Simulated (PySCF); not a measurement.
## Mayer bond orders and bond lengths

Species: C4H6O4S.
Numbering: `[CH3:1][S:2](=[O:3])(=[O:4])[C@@H:5]1[CH2:6][C:7](=[O:8])[O:9]1` (hydrogens: H10, H11, H12 on C1; H13 on C5; H14, H15 on C6)

Structure used (GFN2-xTB), in Å, numbered top down from 1:
```xyz
15
C4H6O4S angstrom
C      2.1624    0.4955   -0.0424
S      0.9416   -0.4085    0.9337
O      1.2299   -0.2637    2.3323
O      0.7909   -1.7341    0.4101
C     -0.6344    0.4968    0.5900
C     -1.8353   -0.4402    0.5422
C     -1.7616   -0.1604   -0.9468
O     -2.3317   -0.4867   -1.9283
O     -0.7051    0.7100   -0.8167
H      1.7751    0.5855   -1.0489
H      2.3106    1.4620    0.4201
H      3.0783   -0.0822   -0.0316
H     -0.6735    1.4118    1.1768
H     -2.7444   -0.1076    1.0364
H     -1.6072   -1.4702    0.8115
```

Bond orders from the PBE0/pcSseg-1 density (PySCF). Geometry: GFN2-xTB, one conformer, isolated molecule.

(1) Where do the orders between heavy atoms depart from those drawn in the SMILES?

(2) Give the Mayer order of every bond between heavy atoms, beside its length.

## Answers

(1) The largest departure is 0.277, at S2–O4 (drawn double, 1.723). Drawn single, order below 0.88: S2–C5 (0.771).

(2) 
```csv
bond,drawn as,length (Å),Mayer order
C1–S2,single,1.806,0.902
S2–O3,double,1.435,1.747
S2–O4,double,1.433,1.723
S2–C5,single,1.850,0.771
C5–C6,single,1.524,1.006
C6–C7,single,1.517,0.977
C7–O8,double,1.181,2.104
C7–O9,single,1.375,1.014
O9–C5,single,1.424,0.882
```

By pair of heavy elements: C–S: lowest S2–C5 (0.771, 1.850 Å), highest C1–S2 (0.902, 1.806 Å). O–S: lowest S2–O4 (1.723, 1.433 Å), highest S2–O3 (1.747, 1.435 Å). C–C: lowest C6–C7 (0.977, 1.517 Å), highest C5–C6 (1.006, 1.524 Å); in 1 of the 1 pairs the longer bond (by over 0.003 Å) has the higher order (by 0.02 or more). C–O: lowest O9–C5 (0.882, 1.424 Å), highest C7–O8 (2.104, 1.181 Å).

Q: And the bonds to hydrogen?

A: C–H: 0.91 to 0.94 (6 bonds).

Q: Sum the orders of all bonds at each heavy atom with more than one neighbour and set the sums beside the valence in the SMILES.

A: C1 3.706 (drawn 4), S2 5.143 (drawn 6), C5 3.579 (drawn 4), C6 3.814 (drawn 4), C7 4.095 (drawn 4), O9 1.896 (drawn 2). Orders between atoms that aren't bonded are not in these sums.

Mayer orders depend on the basis set.

The PBE0/pcSseg-1 NMR shielding run behind this (15 atoms in its input) took 57 s on one thread of Arm Neoverse N1, with a peak memory of 0.81 GiB. The host was shared with other jobs, which can slow a run.
